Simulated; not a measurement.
Neutral plutonium, 94 electrons, occupied as [Rn] 5f6 7s2.

Calculated with a radial shooting solver on a logarithmic mesh with Libxc functionals: scalar-relativistic Kohn-Sham, exchange-only PBE, spin-polarised, spherical densities, finite nucleus; open shells are filled with parallel spins first (spin-orbit coupling, left out, can overturn this in heavy ions); Fermi nuclear charge, rms radius 5.8948 fm.

Energy parts (eV):
total: -803918.84
kinetic: 952868.42
electron-nucleus: -2042138.57
Hartree: 298545.13
exchange: -13193.82

Orbitals (lengths in bohr, moments of r in powers of bohr; <r^-3> diverges for s and p1/2):
orbital  occ.  eigenvalue (eV)  <r^-3>
1s up       1        -122174.6       -
1s down     1        -122174.6       -
2s up       1        -23033.14       -
2s down     1        -23033.13       -
2p up       3        -19004.33   52070
2p down     3        -19004.32   52070
3s up       1        -5853.976       -
3s down     1        -5853.406       -
3p up       3        -4740.832   12740
3p down     3        -4740.235   12740
3d up       5        -3803.185    1388
3d down     5        -3802.723    1388
4s up       1        -1507.690       -
4s down     1        -1507.315       -
4p up       3        -1144.145    3387
4p down     3        -1143.833    3386
4d up       5        -788.1644   337.9
4d down     5        -787.8193   337.8
4f up       7        -414.9336   76.23
4f down     7        -414.3775   76.22
5s up       1        -335.8876       -
5s down     1        -333.9110       -
5p up       3        -222.5356   817.0
5p down     3        -219.8846   825.7
5d up       5        -105.8601   66.69
5d down     5        -102.5042   67.68
5f up       6          -2.1420   6.418
6s up       1         -49.1544       -
6s down     1         -45.4670       -
6p up       3         -22.4371   126.5
6p down     3         -19.5811   118.2
7s up       1          -3.4745       -
7s down     1          -2.9423       -

The highest occupied level is 5f up at -2.142 eV. Spin moment in Bohr magnetons: 6. The electron density at the nucleus is 8.026e+06 e/bohr^3 (large components only). The density falls to 0.001 e/bohr^3 at r = 5.25 bohr.

Cost: the calculation behind this took 0.32 s (wall time) on one thread (processor not recorded).
